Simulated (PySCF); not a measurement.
Cu(hfac)(CNMe), C₇H₄CuF₆NO₂ (singlet state).
Cartesian coordinates in Å at the PBE0-D3(BJ)/def2-SVP level; atoms count from 1:
```
atom  x, y, z in Å
Cu1   -0.5671   -0.8561    0.1746
O2     1.3376   -0.4867   -0.2600
C3     1.8173    0.6570   -0.3987
C4     3.3265    0.7113   -0.7007
F5     3.8272   -0.4982   -0.8897
F6     3.9812    1.2816    0.3148
F7     3.5678    1.4398   -1.7937
C8     1.1636    1.8931   -0.2996
C9    -0.1985    1.9980    0.0141
C10   -0.7591    3.4285    0.1203
F11   -2.0721    3.4246    0.2788
F12   -0.4721    4.1356   -0.9756
F13   -0.2133    4.0634    1.1621
O14   -1.0158    1.0806    0.2347
H15    1.7357    2.8052   -0.4682
C16   -1.5250   -2.3924    0.3910
N17   -2.1291   -3.3843    0.5062
C18   -2.8532   -4.5811    0.6397
H19   -3.7479   -4.4147    1.2570
H20   -2.2259   -5.3490    1.1153
H21   -3.1645   -4.9403   -0.3520
```

Level of theory: PySCF 2.14.0, PBE0-D3(BJ)/def2-SVP geometry optimisation, gas phase.

**Question.** Which atoms are bound to Cu1, and at what distances?

**Answer.** 3 atoms: C16 1.823 Å, O2 1.988 Å, O14 1.989 Å. The nearest atom not counted as bound is C3, at 2.88 Å (others tie with it).

**Question.** List the angles at Cu1.

**Answer.** 
| angle | degrees | distance of the outer atoms (Å) |
| --- | --- | --- |
| O14–Cu1–C16 | 134.3 | 3.51 |
| O2–Cu1–C16 | 133.3 | 3.50 |
| O2–Cu1–O14 | 92.4 | 2.87 |

**Question.** What is the shape at Cu1?

**Answer.** Planar: angles 134.3°, 133.3° and 92.4°, sum 360.0°, 0.01 Å off the plane of its three neighbours.

**Question.** What are the other bond lengths?

**Answer.** O2–C3, C9–O14 1.248 Å; C3–C4, C9–C10 1.540 Å; C3–C8, C8–C9 1.402 Å; C4–F5, C10–F11 1.323 Å; C4–F6 and 3 like bonds 1.336 Å; C16–N17 1.167 Å; N17–C18 1.405 Å. (A selection.)

**Question.** Give some angles away from the centre.

**Answer.** Cu1–O2–C3 124.2°, O2–C3–C4 115.5°, O2–C3–C8 128.4°, C4–C3–C8 116.1°, C3–C4–F5 111.5°, C3–C4–F6 110.3°, F5–C4–F6 108.3°, C3–C8–C9 122.3°, Cu1–C16–N17 178.7°, C16–N17–C18 179.7°.

**Question.** What are the rotational constants (commonest isotopes, rigid rotor)?

**Answer.** A = 385.9, B = 254.1, C = 162.1 MHz: an asymmetric top.

Point group: near Cs, missed by 0.25 Å at most; the miss may be what the optimiser left on a soft mode. Charge 0, singlet. Stationary, but not proved a minimum.

On Intel Xeon 6975P-C, 2 threads, no GPU, shared host, this took 7.7 min wall, 18 min CPU and 2.5 GiB of memory at its peak. These figures are those of the optimisation.
